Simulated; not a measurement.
Fm2+, configuration [Rn] 5f12. All-electron calculation, scalar-relativistic Kohn-Sham, PBEsol, spin-polarised, spherical densities, finite nucleus; open shells are filled with parallel spins first (spin-orbit coupling, left out, can overturn this in heavy ions); Fermi nuclear charge, rms radius 5.89 fm (estimated from 0.836 A^(1/3) + 0.57 fm). Program: a radial shooting solver on a logarithmic mesh with Libxc functionals.

Radial electron density D(r) = 4 pi r^2 rho(r):

r (bohr)   D(r) (e/bohr)    spin D(r)
0.0005886          18.06  -0.00000855
0.0008041          26.67   -0.0000125
0.001099           38.66   -0.0000178
0.001513           55.18   -0.0000247
0.002067           75.59   -0.0000327
0.002846           99.88   -0.0000408
0.003888           123.7   -0.0000465
0.005312           142.1   -0.0000474
0.007315           148.9   -0.0000431
0.009994           141.5   -0.0000438
0.01365            130.0   -0.0000787
0.0188             136.2    -0.000206
0.02569            169.9    -0.000469
0.03509            200.6    -0.000719
0.04833            184.9     0.000934
0.06602            159.8       0.0154
0.09092            187.4       0.0842
0.1242             184.5        0.272
0.1697             130.2        0.537
0.2337             143.8        0.534
0.3192             120.4        0.102
0.4361             59.45        0.174
0.6006             51.71         1.41
0.8206             37.42         2.21
1.121              21.00         1.65
1.544              10.90        0.689
2.109              3.710        0.167
2.904             0.6134       0.0203
3.968            0.04933      0.00124
5.421           0.001743   0.00000422

D(r) has 5 maxima, at r = 0.00720, 0.0374, 0.106, 0.255, 0.559 bohr, and minima at 0.0150, 0.0660, 0.184, 0.537 bohr, inside which lie 1.81, 10.71, 30.21, 64.20 electrons.

Timing: the run behind this took 0.37 s of wall time on one thread of Arm Neoverse V2. The host was shared with other jobs, which can slow a run.
